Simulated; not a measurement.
Values are calculated unless marked as measured or tabulated.
Mg4+, 8 electrons, occupied as [He] 2s1 2p4 3d1 (not the ground configuration).

Level of theory: non-relativistic Kohn-Sham, MS2 meta-GGA, spin-polarised, spherical densities, point nucleus; open shells are filled with parallel spins first; meta-GGA in the generalised Kohn-Sham scheme (a radial shooting solver on a logarithmic mesh with Libxc functionals).

Energy parts (eV):
total: -5099.549
kinetic: 5093.995
electron-nucleus: -11453.679
Hartree: 1627.680
exchange-correlation: -367.544

Orbitals (lengths in bohr, moments of r in powers of bohr; r(90%) holds 90 % of the orbital's charge):
| orbital | occ. | eigenvalue (eV) | r(90%) | <1/r> |
|---|---|---|---|---|
| 1s up | 1 | -1391.626 | 0.233 | 11.61 |
| 1s down | 1 | -1386.777 | 0.233 | 11.62 |
| 2s up | 1 | -184.8393 | 0.971 | 2.334 |
| 2s down | 0 | -169.0291 | 1.00 | 2.275 |
| 2p up | 3 | -152.0994 | 0.950 | 2.229 |
| 2p down | 1 | -138.1279 | 0.980 | 2.198 |
| 3s up | 0 | -52.6905 | 2.63 | 0.7689 |
| 3p up | 0 | -44.8916 | 2.80 | 0.7166 |
| 3d up | 1 | -35.1628 | 2.93 | 0.6308 |

The highest occupied level is 3d up at -35.163 eV. The configuration is held as typed, so some empty levels lie below it. Summed over all electrons, <r^2> = 6.378 bohr^2, which gives a Langevin (diamagnetic) susceptibility term of -5.05 x 10^-6 cm^3/mol.

Run time: the calculation behind this took 0.1 s on one thread of Arm Neoverse N1. The host was shared with other jobs.
